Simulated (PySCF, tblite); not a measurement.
Isomers of C4H7F2Si (doublet state), one GFN2-xTB conformer each. Single-point energies are computed at B3LYP/pcH-1 (PySCF, gas phase, no added dispersion term), electronic only. GFN2-xTB treats the open shell by occupation alone, and not every SCF solution was tested for stability.

```json
{"SMILES": "[H]/[C]=C(\\[SiH3])CC(F)F", "GFN2-xTB relative energy (kJ/mol)": "92.8"}
{"SMILES": "C=C([SiH3])[CH]C(F)F", "GFN2-xTB relative energy (kJ/mol)": "13.7"}
{"SMILES": "C=C([SiH3])C[C](F)F", "GFN2-xTB relative energy (kJ/mol)": "58.0"}
{"SMILES": "C=C([SiH2])CC(F)F", "GFN2-xTB relative energy (kJ/mol)": "0.0"}
```

Conformers: `[H]/[C:1]=[C:2](\[SiH3:3])[CH2:4][CH:5]([F:6])[F:7]` (doublet state) with C1–C2–C4–C5 98°, C2–C4–C5–F6 64°; `[CH2:1]=[C:2]([SiH3:3])[CH:4][CH:5]([F:6])[F:7]` (doublet state) with C1–C2–C4–C5 -179°, C2–C4–C5–F6 52°; `[CH2:1]=[C:2]([SiH3:3])[CH2:4][C:5]([F:6])[F:7]` (doublet state) with C1–C2–C4–C5 89°, C2–C4–C5–F6 70°; `[CH2:1]=[C:2]([SiH2:3])[CH2:4][CH:5]([F:6])[F:7]` (doublet state) with C1–C2–C4–C5 93°, C2–C4–C5–F6 66°.

Question: What does B3LYP/pcH-1 give for the same structures?

Answer: 
```json
{"SMILES": "C=C([SiH3])[CH]C(F)F", "B3LYP/pcH-1 E (Eh)": "-645.78013", "B3LYP/pcH-1 (kJ/mol)": "0.0", "GFN2-xTB (kJ/mol)": "13.7", "point group": "C1"}
{"SMILES": "C=C([SiH2])CC(F)F", "B3LYP/pcH-1 E (Eh)": "-645.77545", "B3LYP/pcH-1 (kJ/mol)": "12.3", "GFN2-xTB (kJ/mol)": "0.0", "point group": "C1"}
{"SMILES": "C=C([SiH3])C[C](F)F", "B3LYP/pcH-1 E (Eh)": "-645.75925", "B3LYP/pcH-1 (kJ/mol)": "54.8", "GFN2-xTB (kJ/mol)": "58.0", "point group": "C1"}
{"SMILES": "[H]/[C]=C(\\[SiH3])CC(F)F", "B3LYP/pcH-1 E (Eh)": "-645.74597", "B3LYP/pcH-1 (kJ/mol)": "89.7", "GFN2-xTB (kJ/mol)": "92.8", "point group": "C1"}
```

GFN2-xTB puts C=C([SiH2])CC(F)F lowest instead; measured from each level's own lowest isomer, the values differ by up to 13.7 kJ/mol (C=C([SiH3])[CH]C(F)F: 13.7 against 0.0). Neighbours under 21 kJ/mol apart (C=C([SiH3])[CH]C(F)F and C=C([SiH2])CC(F)F) can change places with a better method, another conformer or zero-point energy.

Question: What happens when harmonic zero-point energies from GFN2-xTB frequencies are added?

Answer: 
```json
{"SMILES": "C=C([SiH3])[CH]C(F)F", "ZPE (kJ/mol)": "238.4", "electronic (kJ/mol)": "0.0", "with ZPE (kJ/mol)": "0.0"}
{"SMILES": "C=C([SiH2])CC(F)F", "ZPE (kJ/mol)": "250.8", "electronic (kJ/mol)": "12.3", "with ZPE (kJ/mol)": "24.7"}
{"SMILES": "C=C([SiH3])C[C](F)F", "ZPE (kJ/mol)": "241.7", "electronic (kJ/mol)": "54.8", "with ZPE (kJ/mol)": "58.1"}
{"SMILES": "[H]/[C]=C(\\[SiH3])CC(F)F", "ZPE (kJ/mol)": "240.8", "electronic (kJ/mol)": "89.7", "with ZPE (kJ/mol)": "92.0"}
```

The zero-point energies span 12.4 kJ/mol. The order is unchanged.

Wall times with 14 atoms in the input: PySCF (4 runs), 36 to 78 s each. They ran on one thread of various AMD EPYC and Arm Neoverse processors. Each time covers all that its run computed. The hosts were shared, so the times are rough.
